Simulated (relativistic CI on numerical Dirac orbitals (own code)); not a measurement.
Level scheme of Ds XCVII

Calculated at this level of theory: Dirac-Coulomb-Breit CI, KLI orbitals optimised for each configuration, a model potential for QED, unscaled Slater integrals (own radial code, finite nucleus).

Configurations in the expansion (outside the closed core [Ne]): 3s2 3p2, 3s2 3p 3d, 3s 3p3, 3s2 3d2, 3p4, 3s 3p2 3d, 3p2 3d2, 3s 3p 3d2, 3p3 3d, 3s2 3d 4s, 3s2 3p 4s, 3s2 3d 4p, 3s2 3p 4p, 3s 3p 3d 4s, 3s2 3p 4d, 3p3 4s, 3s2 3p 4f, 3s 3p 3d 4p, 3s 3p2 4s, 3p3 4p, 3p2 3d 4s, 3s 3p2 4p, 3s2 4s2, 3p2 3d 4p, 3s 3p2 4d, 3s2 3p 5s, 3s 3p2 4f, 3s2 4s 4p, 3s2 3p 5p, 3s2 3p 5d, 3s2 4p2, 3s2 3p 5f, 3s2 3p 5g, 3s 3p 4s2, 3s 3p 4s 4p, 3s2 3p 6s. Levels of other configurations are missing.

The lowest level is 3s2 3p2 3P_0, with 67 % of that term; Hund's rules for 3s2 3p2 give 3P with J = 0, in agreement.

```csv
No.,Configuration,Term,J,E (eV),%,Landé g,jj configuration (%)
1,3s2 3p2,3P,0,0.00,67,,3p1/2^2 (100)
2,3s2 3p2,3P,1,2691.52,100,1.471,3p1/2 3p3/2 (100)
3,3s2 3p2,1D,2,2704.23,66,1.131,3p1/2 3p3/2 (100)
4,3s 3p3,3P°,2,3017.05,48,1.446,3s 3p3/2 (96)
5,3s 3p3,1P°,1,3050.77,22,1.019,3s 3p3/2 (68)
6,3s2 3p 3d,3F°,2,3053.55,72,0.753,3p1/2 3d3/2 (96)
7,3s2 3p 3d,3D°,1,3148.52,34,0.911,3p1/2 3d3/2 (68)
8,3s 3p2 3d,3D,1,3388.83,49,0.460,3s 3p1/2^2 3d3/2 (100)
9,3s 3p2 3d,3D,2,3402.49,30,1.073,3s 3p1/2^2 3d3/2 (100)
10,3s2 3p 3d,3P°,2,3589.76,48,1.262,3p1/2 3d5/2 (99)
11,3s2 3p 3d,3F°,3,3594.66,46,1.078,3p1/2 3d5/2 (100)
12,3s 3p2 3d,3D,3,3917.34,39,1.305,3s 3p1/2^2 3d5/2 (100)
13,3s 3p2 3d,3D,2,3943.63,27,1.030,3s 3p1/2^2 3d5/2 (100)
14,3s2 3p2,3P,2,5413.39,66,1.298,3p3/2^2 (99)
15,3s2 3p2,1S,0,5447.40,66,,3p3/2^2 (99)
16,3s 3p3,3D°,2,5687.39,50,1.484,3s 3p1/2 3p3/2^2 (93)
17,3s 3p3,3D°,3,5720.91,95,1.284,3s 3p1/2 3p3/2^2 (95)
18,3s 3p3,3P°,0,5731.80,75,,3s 3p1/2 3p3/2^2 (75)
19,3s 3p3,1D°,2,5751.44,44,1.106,3s 3p1/2 3p3/2^2 (58)
20,3s 3p3,3P°,1,5757.78,21,1.209,3s 3p1/2 3p3/2^2 (64)
21,3s 3p3,3P°,1,5786.43,36,1.297,3s 3p1/2 3p3/2^2 (99)
22,3s2 3p 3d,3F°,3,5812.95,49,1.049,3p3/2 3d3/2 (95)
23,3s2 3p 3d,3P°,0,5835.62,75,,3p3/2 3d3/2 (75)
24,3s2 3p 3d,3P°,1,5836.53,34,1.129,3p3/2 3d3/2 (64)
25,3s 3p3,1D°,2,5839.98,33,1.034,3p3/2 3d3/2 (51)
26,3s 3p2 3d,5F,2,6032.05,37,1.058,3s 3p1/2 3p3/2 3d3/2 (90)
27,3s 3p2 3d,5D,0,6039.78,77,,3s 3p1/2 3p3/2 3d3/2 (97)
28,3s 3p2 3d,5D,1,6042.98,47,1.067,3s 3p1/2 3p3/2 3d3/2 (100)
29,3s 3p2 3d,5F,3,6052.79,39,1.086,3s 3p1/2 3p3/2 3d3/2 (100)
30,3s 3p2 3d,3G,4,6082.18,33,1.106,3s 3p1/2 3p3/2 3d3/2 (99)
31,3p4,3P,2,6087.70,31,1.250,3s 3p1/2 3p3/2 3d3/2 (51)
32,3s 3p2 3d,3F,2,6102.03,48,0.896,3s 3p1/2 3p3/2 3d3/2 (82)
33,3p4,1S,0,6114.83,34,,3p3/2^2 (52)
34,3s 3p2 3d,1F,3,6121.10,27,1.052,3s 3p1/2 3p3/2 3d3/2 (100)
35,3s 3p2 3d,3D,1,6131.16,27,1.065,3s 3p1/2 3p3/2 3d3/2 (100)
36,3s 3p2 3d,3F,3,6133.93,26,1.083,3s 3p1/2 3p3/2 3d3/2 (100)
37,3s 3p2 3d,3D,1,6136.36,35,1.287,3s 3p1/2 3p3/2 3d3/2 (100)
38,3s 3p2 3d,3D,2,6146.71,25,1.200,3s 3p1/2 3p3/2 3d3/2 (81)
39,3s2 3d2,3F,2,6179.46,23,0.985,3s 3p1/2 3p3/2 3d3/2 (46)
40,3s 3p2 3d,3D,1,6188.74,35,0.994,3s 3p1/2 3p3/2 3d3/2 (100)
41,3p4,1S,0,6194.62,25,,3d3/2^2 (39)
42,3s2 3d2,3F,2,6245.69,31,0.894,3s 3p1/2 3p3/2 3d3/2 (49)
43,3s2 3p 3d,3F°,4,6273.62,99,1.218,3p3/2 3d5/2 (99)
44,3s2 3d2,3P,0,6289.10,33,,3d3/2^2 (53)
45,3s2 3p 3d,1D°,2,6292.29,45,1.188,3p3/2 3d5/2 (99)
```

Energies count from the lowest computed level; ° marks odd parity. Filled j subshells are mostly left out of the jj labels.

The mean weight of the leading LS term, summed over parents, in these 45 levels is 46 %, and that of the leading jj configuration (from the same eigenvectors) 85 %, so jj coupling describes them better and the LS labels are nominal.

At this charge energies of transitions that change n are usually good to better than 1 %, and those within a shell (Δn = 0) to a few per cent.

LS names give the leading component of a level, which can be under half, so a name can repeat, a term be missing and a line seem to break the LS rules.

The calculation behind this took 4.5 s (wall time) on one thread (processor not recorded).
